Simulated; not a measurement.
Input (PBE0/STO-3G):

Input:
```yaml
crystal:
  periodic: [false, false, false]
  atoms:
    - {symbol: Sn, position_ang: [-0.00000000, -0.00000000, -1.30503926]}
    - {symbol: Sn, position_ang: [0.00000000, 0.00000000, 1.24518022]}
    - {symbol: H, position_ang: [0.00000000, 0.00000000, 2.99295211]}
basis:
  gaussian:
    orbitals: STO-3G
hamiltonian:
  xc: {name: PBE0}
total_charge: -1
```

Output:

```
Functional definition: PBE0
integrals: 0.02 GiB planned
726 factors; integrals over basis functions are off by at most 3.4e-5 eV
mean field: 0.30 GiB planned
mean field evaluation 1: about -324644.1767 eV, gradient 1.4e1 eV
mean field evaluation 2: about -324636.2236 eV, gradient 3.6e1 eV
mean field evaluation 4: about -324645.1818 eV, gradient 1.7e0 eV
mean field evaluation 8: about -324645.2034 eV, gradient 9.7e-2 eV
mean field -324645.20349528 eV, -11930.4911760292 hartree, gradient 1.4e-6 eV, S^2 0.000000; 0 other end points of the search recorded, 0 dependent functions left out
reference -324645.20350900 eV, -11930.4911765334 hartree; 51, 51 occupied and 4, 4 virtual orbitals, 726 factors
Total energy: -324645.20350900 eV, -11930.4911765334 hartree
```

It need not be the lowest isomer of its formula. Whether it binds its extra electron was not tested at this geometry.
